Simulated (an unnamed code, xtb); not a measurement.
One start, two levels: TiH(OH)3, start shape: square pyramidal with the centre at the apex.

```xyz
8

Ti     0.6198     0.5517     0.6902
O      0.1933     1.4836    -1.4688
H      0.3468     2.4387    -1.5407
O     -1.7492     0.2633     0.5611
H     -2.0489    -0.3721    -0.1077
O      0.4220    -1.7034     1.4564
H      0.1222    -2.3388     0.7876
H      2.0942    -0.3228    -0.3778
```
Charge 0, spin multiplicity 1.

With GFN2-xTB as run in xtb the first stationary point (minimum) lies 145.2 kcal/mol below the start; the intended bonds are there, in a shape that is tetrahedral; point group C1.

Q: What does PBE0/def2-TZVP, restricted as run in the unnamed code give from the same start?

A: The same connectivity: the first stationary point (minimum) lies 209.4 kcal/mol below the start; the intended bonds are there, in a shape that is four-coordinate with largest angles of 117° and 115°; point group C1.
Bond lengths (Å): Ti1–O2 1.792, Ti1–O4 1.768, Ti1–O6 1.785, Ti1–H8 1.691, O2–H3 0.958, O4–H5 0.954, O6–H7 0.956; angles (°): O2–Ti1–O4 115.0, O2–Ti1–O6 111.7, O2–Ti1–H8 104.7, O4–Ti1–O6 117.4, O4–Ti1–H8 102.3, O6–Ti1–H8 103.6, Ti1–O2–H3 132.6, Ti1–O4–H5 159.5, Ti1–O6–H7 139.6. PBE0: Another start of this set ends 1.11 kcal/mol lower at this level (four-coordinate with largest angles of 114° and 114°; that end against this one: sorted bond angles differing by up to 22°; H–O–Ti–O torsions 10/145° against 17/24/28/154/159/164°; C3). Bonds are judged by distance (1.2 times the sum of covalent radii, 1.32 for bridging hydrogen, 1.5 where pieces are held stiffly; atoms across a flat four-ring of two O, N, S or halogen bridges, and doubly bridged s-block atoms, are not joined).
